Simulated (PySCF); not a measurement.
Values are calculated unless marked as measured or tabulated.
CH7SSi2

CH7SSi2 is a small molecule (built as: Si site whose three back bonds go to CH3, H, SSiH3), neutral, doublet. The structure, one conformer, was relaxed in the gas phase by PBE0-D3(BJ)/def2-SVP. No frequency run checks that it is a minimum.

SMILES: C[SiH]S[SiH3]

```xyz
11

Si    0.738    0.589    1.235
C     1.597   -0.734    0.204
S    -1.413    0.436    1.168
Si   -1.748    0.545   -0.952
H     1.071    0.441    2.688
H     2.686   -0.674    0.357
H     1.396   -0.609   -0.871
H     1.252   -1.735    0.510
H    -1.049    1.725   -1.544
H    -1.274   -0.688   -1.649
H    -3.221    0.676   -1.132
```
Atoms count from 1 in this order.

EPR values by unrestricted B3LYP, IGLO-III on C S Si, pcH-1 on H.

Question: Predict g and the largest hyperfine couplings. Where does the spin sit?

Answer: g = 2.0020, 2.0040, 2.0079. The spin sits on Si1 (81 %, bonded to 1 C + 1 S + 1 H) by Mulliken populations.
```
atom  isotope  isotropic (MHz)  dipolar, principal values (MHz)
 Si1     29Si           -585.0               -148.6, 73.7, 74.9
  H5       1H             72.5                  -7.6, -0.5, 8.1
  H8       1H             55.8                   -4.5, 0.3, 4.2
  C2      13C             45.4                 -6.1, -5.5, 11.6
  S3      33S              4.1               -13.3, -11.8, 25.1
 Si4     29Si            -10.3                   -1.6, 0.5, 1.1
```

Question: How do the isotropic couplings move with BHandHLYP?

Answer: Si1 -585.0 to -622.8 MHz, H5 72.5 to 75.0 MHz, H8 55.8 to 54.9 MHz, C2 45.4 to 47.0 MHz.

The 2 runs behind this took 50 s in all, one thread each of Intel Xeon 6975P-C on a shared host, launched as `OMP_NUM_THREADS=1 python cluster_run.py task.json out`.
